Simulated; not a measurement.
Reactions of ClFH$_{5}$NO$_{2}$Si$_{2}$, SMILES `O[SiH](F)N[SiH](O)Cl`.

Computed with an electronic-structure code on PBE0-D4/def2-TZVP structures; ΔE is electronic, products minus reactants. CCSD(T)/CBS adds triple-zeta CCSD(T) − MP2 to the extrapolated MP2 energy (def2 sets, frozen cores). This one scheme is used for every species. DFT in def2-TZVPP. Open shells (•) are unrestricted, without spin–orbit coupling. Each species was taken in one conformer, which may not be the lowest.

```tsv
reaction	HF/CBS(def2) (kcal/mol)	MP2/CBS(def2) (kcal/mol)	ωB97X-V (kcal/mol)	CCSD(T)/CBS(def2) (kcal/mol)
`O[Si@H](F)N[Si@H](O)Cl` + `O[SiH](O)CCl` → `O[SiH](F)CCl` + `O[SiH](O)N[SiH](O)Cl`	0.8	0.3	0.1	0.2
`O[Si@H](F)N[Si@H](O)Cl` → `[NH][SiH](O)F`• + `O[SiH]Cl`•	95.2	133.7	124.8	127.2
`O[Si@H](F)N[Si@H](O)Cl` + `O[SiH](O)O` → `O[SiH](O)O[SiH](O)Cl` + `N[SiH](O)F`	-16.0	-12.3	-12.3	-12.4
`O[Si@H](F)N[Si@H](O)Cl` + `C[SiH](N)O` → `C[Si@H](O)N[Si@@H](O)F` + `N[SiH](O)Cl`	-1.3	-1.0	-1.1	-0.9
`O[Si@H](F)N[Si@H](O)Cl` + H₂ → `O[SiH2]N[SiH](O)F` + HCl	19.5	26.4	23.9	24.2
`O[Si@H](F)N[Si@H](O)Cl` + H₂S → `O[SiH](S)Cl` + `N[SiH](O)F`	5.8	4.2	5.0	5.0
```

Largest T1 diagnostic: 0.014, for `O[SiH]Cl`•.

Wall-clock times of runs on species here: PBE0-D4/def2-TZVP vibrational analysis (11 runs), 0.15 s to 3.2 min each. They ran on 2 to 4 threads of AMD EPYC 7R13 or Arm Neoverse V1 (where recorded). Some shared hosts; development build.
